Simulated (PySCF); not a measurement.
Order these species by their calculated properties.

All species are isolated and taken at one optimised geometry (atoms past krypton carry core potentials, spin–orbit coupling is left out). Electronic properties by PySCF.

Dipoles, sizes and rotational constants follow the conformer. The torsions of the flexible species, by atom-mapped SMILES:
- `[CH3:1][CH2:2][O:3][GeH2:4][GeH3:5]`: C1–C2–O3–Ge4 69°, C2–O3–Ge4–Ge5 38°
- `[O:1]=[C:2]1[O:3][CH2:4][C@@H:5]1[CH2:6][Cl:7]`: C4–C5–C6–Cl7 72°
- `[BH2:1][CH2:2][BH:3][O:4][C@@H:5]([CH3:6])[CH2:7][Cl:8]`: B1–C2–B3–O4 -86°, C2–B3–O4–C5 1°, B3–O4–C5–C6 136°, O4–C5–C7–Cl8 175°
- `[CH:1]#[C:2][Si:3]1([N:4]([CH3:5])[CH3:6])[SiH2:7][SiH2:8][SiH2:9]1`: C2–Si3–N4–C5 -36°
- `[CH3:1][CH2:2][PH:3][c:4]1[cH:5][cH:6][c:7]([F:8])[cH:9][cH:10]1`: C1–C2–P3–C4 -172°, C2–P3–C4–C5 78°
- `[SiH3:1][O:2][SiH2:3][O:4][SiH2:5][PH2:6]`: Si1–O2–Si3–O4 -19°, O2–Si3–O4–Si5 -28°, Si3–O4–Si5–P6 -24°, H–P6–Si5–O4 -179°, H–P6–Si5–O4 -84°

Problem. Rank by electronic spatial extent ⟨r²⟩ about the centre of nuclear charge, highest first (CAM-B3LYP/def2-SVPD at PBE0-D3(BJ)/def2-SVP geometries).
A. `C#C[Si]1(N(C)C)[SiH2][SiH2][SiH2]1`
B. `O=C1OC[C@@H]1CCl`
C. `BCBO[C@@H](C)CCl`
D. `CC[O][GeH2][GeH3]`
E. `C[CH2][Zn][CH2]C`

Solution. A (2459 bohr²), C (1540 bohr²), D (1281 bohr²), B (1039 bohr²), E (987 bohr²).

Problem. Rank by static isotropic polarisability, highest first (CAM-B3LYP/def2-SVPD at PBE0-D3(BJ)/def2-SVP geometries).
A. `C#C[Si]1(N(C)C)[SiH2][SiH2][SiH2]1`
B. `O(BCB)[C@H](CCl)C`
C. `O=C1OC[C@@H]1CCl`
D. `[CH3][SnH]([CH3])[SiH3]`
E. `C[CH2][Zn][CH2]C`
F. `[O+]#[C-]->[Au][Cl]`

Solution. A (174.3 au), D (100.8 au), B (94.6 au), E (76.3 au), C (65.3 au), F (59.7 au).

Problem. Rank by HOMO energy, lowest first (CAM-B3LYP/def2-SVPD at PBE0-D3(BJ)/def2-SVP geometries).
A. `CC[O][GeH2][GeH3]`
B. `O=C1OC[C@@H]1CCl`
C. `[O+]#[C-]->[Au][Cl]`
D. `[H][Sn]([CH3])([CH3])[SiH3]`
E. `C[CH2][Zn][CH2]C`

Solution. B (-9.91 eV), C (-9.56 eV), A (-8.89 eV), D (-8.73 eV), E (-7.83 eV).

Problem. Rank by HOMO–LUMO gap, lowest first (CAM-B3LYP/def2-SVPD at PBE0-D3(BJ)/def2-SVP geometries).
A. `C#C[Si]1(N(C)C)[SiH2][SiH2][SiH2]1`
B. `[H][Sn]([CH3])([CH3])[SiH3]`
C. `[O+]#[C-]->[Au][Cl]`
D. `C[CH2][Zn][CH2]C`
E. `BCBO[C@@H](C)CCl`
F. `O=C1OC[C@@H]1CCl`

Solution. A (7.01 eV), C (8.10 eV), D (8.42 eV), E (9.23 eV), B (9.54 eV), F (10.44 eV).

Problem. Rank by vertical ionisation energy, lowest first (ΔSCF CAM-B3LYP/def2-SVPD at PBE0-D3(BJ)/def2-SVP geometries).
A. `C#C[Si]1(N(C)C)[SiH2][SiH2][SiH2]1`
B. `[H][Sn]([CH3])([CH3])[SiH3]`
C. `CC[O][GeH2][GeH3]`
D. `BCBO[C@@H](C)CCl`
E. `C[CH2][Zn][CH2]C`

Solution. A (7.74 eV), E (8.58 eV), B (9.44 eV), C (9.56 eV), D (10.61 eV).

Problem. By how much do the two ends of that ranking differ?

Solution. By 2.87 eV, between `BCBO[C@@H](C)CCl` and `C#C[Si]1(N(C)C)[SiH2][SiH2][SiH2]1`.

Problem. Rank by smallest rotational constant, highest first (PBE0-D3(BJ)/def2-SVP).
A. `O=C1OC[C@@H]1CCl`
B. `[H][Sn]([CH3])([CH3])[SiH3]`
C. `[O+]#[C-]->[Au][Cl]`
D. `[SiH3]O[SiH2]O[SiH2]P`
E. `Cl[Si](Cl)(Cl)Cl`
F. `CCPc1ccc(F)cc1`
G. `CC[O][GeH2][GeH3]`

Solution. B (1.544 GHz), C (1.376 GHz), E (1.310 GHz), A (1.025 GHz), G (0.888 GHz), D (0.773 GHz), F (0.479 GHz).

Wall time of the runs: PBE0-D3(BJ)/def2-SVP geometry optimisation (7 runs, 4 to 20 atoms), 12 s to 4.4 min each; TDDFT CAM-B3LYP/def2-SVPD (7 runs, 4 to 22 atoms), 8.4 s to 8.4 min each. They ran on one thread of various Arm Neoverse and Intel Xeon processors (where recorded). This isn't a like-for-like benchmark. Some hosts were shared, so the times are rough.
